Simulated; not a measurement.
Basis-set extrapolation for C9H14, SMILES `CC(C)(C)C1C=CC=C1` (PBE0-D4/def2-TZVP geometry, frozen core, the Gaussian-basis code of the program). Multiplicity 1, RHF reference.

|  | def2-TZVPP | def2-QZVPP |
| --- | --- | --- |
| HF | -349.052564 | -349.068039 |
| MP2 correlation | -1.514631 | -1.607886 |
| CCSD(T) correlation | -1.654487 | not run |

Energies in hartree. Use E(X) = E(∞) + A·exp(−7.88·√X) for Hartree–Fock and E(X) = E(∞) + B·X^(−2.97) for correlation, with X = 3 and 4, and add CCSD(T) minus MP2 of the smaller set to the MP2 limit.

What is the CCSD(T) energy at the basis-set limit?

HF limit: -349.068039 + (-0.015475) × 0.13774 = -349.07017. MP2 limit: -1.607886 + (-0.093255) × 0.74074 = -1.67696. Higher-order term: -1.654487 − (-1.514631) = -0.13986. Total: -350.88699 hartree, 472.4 kJ/mol below CCSD(T)/def2-TZVPP.

Wall-clock times of runs on this molecule (23 atoms): PBE0-D4/def2-TZVPP single point, 13 s; CCSD(T)/def2-TZVPP single point, 42 s. They ran on one NVIDIA H100 GPU, with 4 threads of AMD EPYC 7R13. The hosts and some GPUs were shared, and the program was a development build.
